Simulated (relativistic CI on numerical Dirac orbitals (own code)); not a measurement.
Level scheme of Hs LXXIII

These numbers are calculated, not measured: Dirac-Coulomb-Breit CI, separate exchange-only KLI orbitals for each configuration, QED by a radiative potential, unscaled Slater integrals (own radial code, finite nucleus).

Configuration list (outside the closed core [Ar] 3d10): 4s²4p⁶, 4s²4p⁵4d, 4s²4p⁵4f, 4s4p⁶4d, 4s4p⁶4f, 4s²4p⁵5s, 4p⁶4d4f, 4p⁶4d², 4p⁵4d³, 4p⁵4d²4f, 4p⁵4d²5s, 4p⁶4f², 4p⁵4d4f², 4p⁵4f³, 4p⁵4f²5s. Double excitations out of closed p, d and f shells are left out; levels of such configurations are missing from the list, as are those of other unlisted configurations, and high levels can miss mixing partners.

```csv
No.,Configuration,Term,J,E (Ry),%,Landé g,Lifetime (s)
1,4s²4p⁶,¹S,0,0.000,100,,
2,4s²4p⁵4d,³P°,0,20.246,100,,
3,4s²4p⁵4d,³P°,1,21.035,62,1.119,1.89e-11
4,4s²4p⁵4d,³F°,3,21.188,54,1.055,1.47e-02
5,4s²4p⁵4d,³D°,2,21.387,53,1.058,1.58e-03
6,4s²4p⁵4d,³F°,4,30.862,100,1.238,7.73e-08
7,4s²4p⁵4d,¹D°,2,31.187,47,1.197,6.60e-08
8,4s²4p⁵4d,³D°,3,31.846,70,1.224,6.20e-08
9,4s²4p⁵4d,¹P°,1,34.082,59,1.018,2.04e-13
10,4s²4p⁵4f,³D,1,55.211,100,0.489,5.94e-13
11,4s²4p⁵4f,³G,4,55.878,54,1.024,5.40e-13
12,4s²4p⁵4f,³D,2,55.969,54,0.934,5.58e-13
13,4s²4p⁵4f,³F,3,56.315,51,0.988,5.18e-13
14,4s²4p⁵4f,³G,5,58.807,100,1.188,9.80e-13
15,4s²4p⁵4f,¹F,3,59.223,44,1.129,9.88e-13
16,4s²4p⁵4f,³F,4,59.669,71,1.168,9.50e-13
17,4s²4p⁵4f,¹D,2,59.709,63,0.990,1.16e-12
18,4s²4p⁵4d,³F°,2,75.908,74,0.753,1.58e-10
19,4s²4p⁵4d,³D°,1,78.279,47,0.826,2.98e-14
20,4s²4p⁵4d,³P°,2,86.157,47,1.274,1.88e-10
21,4s²4p⁵4d,³F°,3,86.474,44,1.098,1.35e-10
22,4s4p⁶4d,³D,1,92.855,100,0.487,2.71e-14
23,4s4p⁶4d,³D,2,93.316,66,1.095,2.80e-14
24,4s4p⁶4d,³D,3,102.811,99,1.318,2.89e-14
25,4s4p⁶4d,¹D,2,103.860,66,1.044,2.84e-14
26,4s²4p⁵4f,³G,3,110.766,73,0.813,5.34e-13
27,4s²4p⁵4f,³F,2,111.662,44,0.878,4.52e-13
28,4s²4p⁵4f,³D,3,114.172,53,1.193,5.34e-13
29,4s²4p⁵4f,³G,4,114.233,41,1.072,9.93e-13
30,4s4p⁶4f,³F°,2,127.639,100,0.656,2.78e-14
31,4s4p⁶4f,³F°,3,127.890,68,1.043,2.70e-14
32,4s4p⁶4f,³F°,4,130.825,100,1.238,2.76e-14
33,4s4p⁶4f,¹F°,3,131.325,68,1.017,2.80e-14
34,4s²4p⁵5s,³P°,2,132.030,100,1.488,1.66e-11
35,4s²4p⁵5s,¹P°,1,132.313,66,1.154,2.28e-14
36,4p⁶4d²,³F,2,186.388,69,0.775,
37,4s²4p⁵5s,³P°,0,187.332,100,,1.52e-11
38,4s²4p⁵5s,³P°,1,187.456,66,1.317,8.37e-14
39,4p⁶4d²,³P,0,187.594,64,,
40,4p⁶4d²,³F,3,196.354,100,1.071,
41,4p⁶4d²,³P,2,196.876,50,1.160,
42,4p⁶4d²,¹G,4,197.078,76,1.045,
43,4p⁶4d²,³P,1,197.089,100,1.489,
44,4p⁵4d³,³D°,2,206.717,28,1.075,
45,4p⁶4d²,³F,4,206.734,76,1.180,
```

Energies count from the lowest computed level; ° marks odd parity; lifetimes are radiative, by E1, M1, E2, M2, E3 decay to levels of this space only; some are left blank where a channel outside the calculation adds to the decay or the decay crosses a small, uncertain gap.

The mean weight of the leading LS term, summed over parents, in these 45 levels is 70 %, and that of the leading jj configuration (from the same eigenvectors) 99 %, so jj coupling describes them better and the LS labels are nominal.

At this charge energies of transitions that change n are usually good to better than 1 %, and those within a shell (Δn = 0) to a few per cent.

LS names give the leading component of a level, which can be under half, so a name can repeat, a term be missing and a line seem to break the LS rules.

Time and hardware: the calculation behind this took 2 s on one thread of Arm Neoverse N1. The host was shared with other jobs, which can slow a run.
